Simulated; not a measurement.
The same path of ClH5InNOSi (10 atoms, charge 0, multiplicity 1) was run twice with different band settings. Lost on the way: Si5–H8. Made: In2–Si5, In2–H9, O4–H8.

The calculation used an electronic-structure code, RKS PBE0-D4/def2-SVP.

Relaxed end points:

```xyz
10
Properties=species:S:1:pos:R:3
N -1.499 1.712 1.770
In -0.061 0.997 0.560
Cl 1.793 2.259 -0.105
O -0.250 -0.774 -0.312
Si 0.614 -1.681 -1.393
H -1.197 2.427 2.427
H -2.038 1.005 2.265
H -0.189 -2.890 -1.747
H 1.920 -2.133 -0.815
H 0.907 -0.921 -2.650
```

```xyz
10
Properties=species:S:1:pos:R:3
N -1.188 0.790 1.535
In 0.321 0.593 0.171
Cl 1.439 2.367 -0.871
O -0.547 -0.719 -1.400
Si 0.807 -1.913 -1.080
H -1.353 1.766 1.782
H -0.982 0.299 2.405
H -1.433 -1.059 -1.220
H 1.118 -1.148 0.418
H 1.818 -0.976 -1.740
```

Common settings: movable images 5; climbing image yes; spring 5.0 eV/Å²; optimiser quadratic models (default); start path through a guess of the saddle point; iteration limit 60; end points relaxed.

| run | force threshold |
| --- | --- |
| 1 | 0.03 eV/Å |
| 2 | 0.2 eV/Å |

Q: What does each run give, and how far can it be trusted?

A: Run 1: converged after 29 iterations, highest image 3.059 eV above the first end. Neighbouring images differ by up to 1.6 eV, so the band resolves the path poorly. A vibrational analysis at the climbing image gives one clearly imaginary mode, 1520i cm⁻¹: a first-order saddle point.
Run 2: converged after 20 iterations, highest image 3.171 eV above the first end. The threshold of 0.2 eV/Å is loose, so the images may lie well off the minimum-energy path. Neighbouring images differ by up to 2.7 eV, so the band resolves the path poorly. The order of the stationary point at the top wasn't checked.
The orbitals stay closed-shell, which can raise the energy where a bond breaks towards radicals; this wasn't checked here.

Wall-clock times: PBE0-D4/def2-SVP relaxation (2 runs, 10 atoms), 25 to 78 s each; PBE0-D4/def2-SVP vibrational analysis, 95 s; PBE0-D4/def2-SVP path search (2 runs, 10 atoms), 3.9 to 5.7 min each. They ran on 2 threads of Intel Xeon Platinum 8581C (Emerald Rapids). Launch command: `dft run input.yaml --threads 2 --pin off --max-ram 3072MiB --backend cpu --events-out ev --progress --plain --runs-dir out`. This isn't a like-for-like benchmark. The hosts were shared, so the times are rough. The program was a development build.
